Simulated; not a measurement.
Results of a calculation; reference values are marked as such.
Fractional charge and spin in the 6p shell of protactinium: the spin-up occupation runs from 2 to 3 and the spin-down occupation from 2 to 3; the fullest corner is Pa2+, [Hg] 5f(up 1, down 1) 6d(up 0.5, down 0.5) 6p(up 3, down 3). Code: a radial shooting solver on a logarithmic mesh with Libxc functionals. Model: scalar-relativistic Kohn-Sham, LDA (Slater exchange, Perdew-Wang correlation), spin-polarised, spherical densities, finite nucleus; Fermi nuclear charge, rms radius of each element as measured or else 0.836 A^(1/3) + 0.57 fm. Energy (eV) minus the two flat planes that join the four corners (they meet along the diagonal where the two added fractions sum to one electron); zero is where a piecewise linear energy would lie.

down \ up       2    2.25     2.5    2.75       3
2           0.000  -1.055  -1.402  -1.047   0.000
2.25       -1.055  -1.361  -0.967   0.118  -0.991
2.5        -1.402  -0.967   0.157  -0.914  -1.314
2.75       -1.047   0.118  -0.914  -1.276  -0.980
3           0.000  -0.991  -1.314  -0.980   0.000

Corners above the fullest one (they belong to Pa3+ and the next ion): (up 3, down 2) 40.564 eV, (up 2, down 3) 40.564 eV, (up 2, down 2) 92.630 eV. With half an added electron in each spin the energy lies 0.157 eV from the planes, and with half an added electron in spin up alone -1.402 eV. The planes are only a guide here: the flat-plane condition holds for ground states with one frontier orbital, while this shell lies below other occupied shells, so the corners above the fullest one are inner-hole states and not the ground states of those ions.

Run times: 15 timed runs behind this took 0.32 to 0.34 s of wall time each (median 0.33 s), on one thread of Arm Neoverse V2. The hosts were shared, so the times are rough.
